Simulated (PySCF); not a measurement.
## Bh(103+) (bohrium, charge +103): Hartree-Fock from Schrödinger to Dirac-Coulomb-Breit

Occupied: 1s1/2, 2s1/2. Hartree-Fock calculated with PySCF 2.14 in an uncontracted even-tempered set (18 s from 40 bohr⁻², ratio 2.3; 16 p from 48 bohr⁻², ratio 2.3), Gaussian nucleus throughout. NR is non-relativistic, sf-X2C the spin-free one-electron X2C Hamiltonian, X2C adds the bare one-electron spin-orbit term, X2C-SNSO screens it by Boettger's factors, DC is four-component Dirac-Coulomb, and the Gaunt and Breit terms are added at first order (total energies over the DC spinors, levels after relaxing the spinors in that mean field). QED terms are absent. Levels marked empty are virtual spinors of this ion.

```
Hamiltonian  E (hartree)
         NR  -14141.5549
     sf-X2C  -17462.5654
        X2C  -17462.5654
   X2C-SNSO  -17462.5654
         DC  -17479.5264
   DC+Gaunt  -17453.0965
   DC+Breit  -17453.7584
```

| level (eV) | NR | sf-X2C | X2C | X2C-SNSO | DC | DC+Gaunt | DC+Breit |
| --- | --- | --- | --- | --- | --- | --- | --- |
| 1s1/2 | -152785.3 | -186279.4 | -186279.4 | -186279.4 | -186673.1 | -186046.6 | -186055.2 |
| 2s1/2 | -37355.6 | -47914.0 | -47914.0 | -47914.0 | -47976.3 | -47890.7 | -47899.6 |
| 2p1/2 (empty) | -36743.9 | -40076.8 | -47136.7 | -46936.2 | -47033.7 | -46883.1 | -46898.3 |
| 2p3/2 (empty) | -36743.9 | -40076.8 | -37994.3 | -38028.5 | -38039.8 | -37975.3 | -37991.5 |
| 3s1/2 (empty) | -16284.2 | -19793.7 | -19793.7 | -19793.7 | -19810.6 | -19787.6 | -19791.3 |

Question: How large are the two-electron picture-change error of X2C and the Breit correction in the total energy?

Answer: X2C-1e lies 16.9611 hartree above Dirac-Coulomb; Gaunt adds 26.4300 and the full Breit term 25.7680 hartree.

```csv
interval (eV),X2C,X2C-SNSO,DC,DC+Gaunt,DC+Breit
2p3/2 − 2p1/2,9142,8908,8994,8908,8907
```

Weight of the small component: 1s1/2 0.184, 2s1/2 0.0471, 2p1/2 0.0470, 2p3/2 0.0378, 3s1/2 0.0194.

Koopmans' value for the highest occupied level at DC+Breit: 47899.6 eV, against an ionisation energy of 47800 ± 500 eV (theoretical estimate listed by NIST; NIST Atomic Spectra Database, ionization energies); the former lacks relaxation, correlation, QED and recoil.

The whole ladder took 150 s of wall time on 1 thread of AMD EPYC 7R43 64-Core Processor (shared host), launched as `OMP_NUM_THREADS=1 python relrun2.py TASK.json OUT` (a driver that calls PySCF for each Hamiltonian).
